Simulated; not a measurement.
Ac12+, configuration [Xe] 4f14 5d8 6s1 (not the ground configuration).

Calculated with a radial shooting solver on a logarithmic mesh with Libxc functionals: scalar-relativistic Kohn-Sham, exchange-only B88, spin-unpolarised, spherical densities, finite nucleus; Fermi nuclear charge, rms radius 5.6697 fm.

Energy parts (eV):
total: -697912.04
kinetic: 809574.09
electron-nucleus: -1742771.93
Hartree: 247115.75
exchange: -11829.94

Orbitals (lengths in bohr, moments of r in powers of bohr; r(max) is where P^2 peaks):
1s: occ. 2; eigenvalue (eV) -107188.7; <r^2> 0.0002873; <r^4> 2.334e-07; r(max) 0.008618
2s: occ. 2; eigenvalue (eV) -19944.19; <r^2> 0.004310; <r^4> 0.00003247; r(max) 0.05080
2p: occ. 6; eigenvalue (eV) -16789.62; <r^2> 0.003790; <r^4> 0.00002863; r(max) 0.04302
3s: occ. 2; eigenvalue (eV) -5113.117; <r^2> 0.02761; <r^4> 0.001149; r(max) 0.1435
3p: occ. 6; eigenvalue (eV) -4229.113; <r^2> 0.02925; <r^4> 0.001338; r(max) 0.1454
3d: occ. 10; eigenvalue (eV) -3420.340; <r^2> 0.02430; <r^4> 0.001030; r(max) 0.1187
4s: occ. 2; eigenvalue (eV) -1408.279; <r^2> 0.1285; <r^4> 0.02365; r(max) 0.3203
4p: occ. 6; eigenvalue (eV) -1118.722; <r^2> 0.1489; <r^4> 0.03236; r(max) 0.3407
4d: occ. 10; eigenvalue (eV) -813.2442; <r^2> 0.1633; <r^4> 0.04117; r(max) 0.3442
4f: occ. 14; eigenvalue (eV) -484.6281; <r^2> 0.1670; <r^4> 0.05035; r(max) 0.3014
5s: occ. 2; eigenvalue (eV) -440.7000; <r^2> 0.5560; <r^4> 0.4309; r(max) 0.6705
5p: occ. 6; eigenvalue (eV) -351.0862; <r^2> 0.6939; <r^4> 0.6788; r(max) 0.7415
5d: occ. 8; eigenvalue (eV) -251.8287; <r^2> 0.9294; <r^4> 1.254; r(max) 0.8370
6s: occ. 1; eigenvalue (eV) -191.6877; <r^2> 2.104; <r^4> 5.961; r(max) 1.342

The highest occupied level is 6s at -191.69 eV. Summed over all electrons, <r^2> = 20.44 bohr^2, which gives a Langevin (diamagnetic) susceptibility term of -16.2 x 10^-6 cm^3/mol.

Time and hardware: the run behind this needed 0.19 s of wall time on one thread (processor not recorded).
